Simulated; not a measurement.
Reactions of `CCC=[CH][AlH2]`.

Isolated molecules relaxed with PBE0-D4/def2-TZVP; ΔE leaves out vibrations. CBS: MP2 limit from def2 TZ/QZ plus the TZ coupled-cluster correction, frozen cores. Double bonds are as drawn, so ΔE can hold a change between cis and trans. Elements past krypton have def2 core potentials. For Se, Sn outer-core shells are correlated without core-valence functions, which leaves a few kJ/mol of doubt a bond. Scalar relativity is left out up to krypton. One conformer a species, not always the lowest.

(1) Order these by ΔE at CCSD(T)/CBS, lowest first. (Estimate.)
A. `CC/C=[CH]/[AlH2]` + `N=C[SeH]` → `[AlH2]/[N]=C\[SeH]` + `C=CCC`
B. `CC/C=[CH]/[AlH2]` + `O[SiH2][SiH2]O` → `CO[SiH2][SiH2]O` + `C/C=[CH]/[AlH2]`
C. `CC/C=[CH]/[AlH2]` + `OB(O)S` → `CCSB(O)O` + `C=[CH][AlH2]`
D. `CC/C=[CH]/[AlH2]` + `C[S][Sn][SH]` → `C[S][Sn][S]C` + `C/C=[CH]/[AlH2]`
E. `CC/C=[CH]/[AlH2]` + `N[SiH2]S` → `N[SiH2][S][AlH2]` + `C=CCC`

Largest T1 diagnostic: 0.016, for `C[S][Sn][SH]`.

Answers

(1) E (-120.3 kJ/mol), A (-86.1 kJ/mol), C (+14.2 kJ/mol), D (+35.0 kJ/mol), B (+57.0 kJ/mol).

Wall times of runs on species here: PBE0-D4/def2-TZVP vibrational analysis (10 runs), 45 s to 3.6 min each. They ran on 2 threads of various AMD EPYC and Arm Neoverse processors (where recorded), plus one NVIDIA H100 GPU for one of the runs. Some shared hosts and GPUs; development build.
